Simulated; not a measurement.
Ideal-gas functions of ClH2O2SSi (`O[Si](O)([S])Cl`) radical at 500 K and 1 bar, from a frequency run at PBE0-D4/def2-TZVP.

Molar mass 129.62 g/mol, point group C1 (symmetry number 1), electronic degeneracy 2, moments of inertia 187.184, 234.669, 301.855 u Å². Harmonic wavenumbers (cm⁻¹, unscaled): 133, 142, 210, 262, 280, 301, 331, 496, 572, 817, 836, 933, 990, 3904, 3919.

Use S(trans) = R[1.5 ln M + 2.5 ln T − 1.1517]; rotational temperatures θ = 24.2544 K / I; S(rot) = R[ln(√π/σ · √(T³/θAθBθC)) + 1.5]; for each mode x = 1.438777 ν̃/T, S = R[x/(eˣ − 1) − ln(1 − e⁻ˣ)] and H = RT x/(eˣ − 1); 1 cm⁻¹ = 0.0119627 kJ/mol; R = 8.31446 J/(mol·K).

Task: By hand: the entropy, in J/(mol·K).

Result: Translation 180.3. Rotation: θ = 0.1296, 0.1034, 0.0804 K, giving 123.1. Vibration, mode by mode: 16.35, 15.81, 12.63, 10.86, 10.33, 9.76, 9.03, 6.03, 5.05, 2.89, 2.77, 2.22, 1.95, 0.00, 0.00, in all 105.7. Electronic 5.8. Sum 414.9 J/(mol·K).

Task: By hand: H − E and G − E in kJ/mol, counted from the electronic energy.

Result: Zero-point energy ½ × 14126 × 0.0119627 = 84.5; thermal vibration 27.5; translation, rotation and pV give 4 RT = 16.6. H − E = 128.6 kJ/mol, and G − E = 128.6 − 500 × 414.9/1000 = -78.9 kJ/mol.

Vibration gives 25 % of the entropy, 32.2 J/(mol·K) of it from the modes under 150 cm⁻¹: soft modes count most, and the harmonic formula is weakest for them. The sum counts one conformer and one mirror image; others add a mixing term.

Wall times of runs on this molecule (7 atoms): PBE0-D4/def2-TZVP relaxation, 84 s; PBE0-D4/def2-TZVP vibrational analysis, 2 min. They ran on 4 threads (processor not recorded). The program was a development build.
